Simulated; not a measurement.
The numbers below are computed, except where a source is named.
Bk LXX, configuration [Ar] 3d10 (the NIST ground configuration). Code: a radial shooting solver on a logarithmic mesh with Libxc functionals. Model: non-relativistic Kohn-Sham, LB94 model potential, spin-polarised, spherical densities, point nucleus; relativity is left out, which matters for an element this heavy.

Normalised radial functions P(r) = r R(r), r in bohr:

r              3s
0.001384   0.3825
0.001921   0.5028
0.002666   0.6460
0.003701   0.8029
0.005138   0.9493
0.007132   1.0372
0.009901   0.9890
0.01374    0.7046
0.01893    0.1255
0.02628   -0.7282
0.03648   -1.5278
0.05063   -1.6526
0.07029   -0.5531
0.09758    1.4413
0.1355     2.8432
0.188      2.4622
0.261      1.0774
0.3624     0.2090
0.503      0.0139

3s: eigenvalue -9260.2 eV, 2 radial nodes at r = 0.0200, 0.0775 bohr, <r> = 0.157 bohr, 90 % of the charge inside 0.228 bohr.

Timing: the run behind this needed 0.14 s of wall time on one thread (processor not recorded).
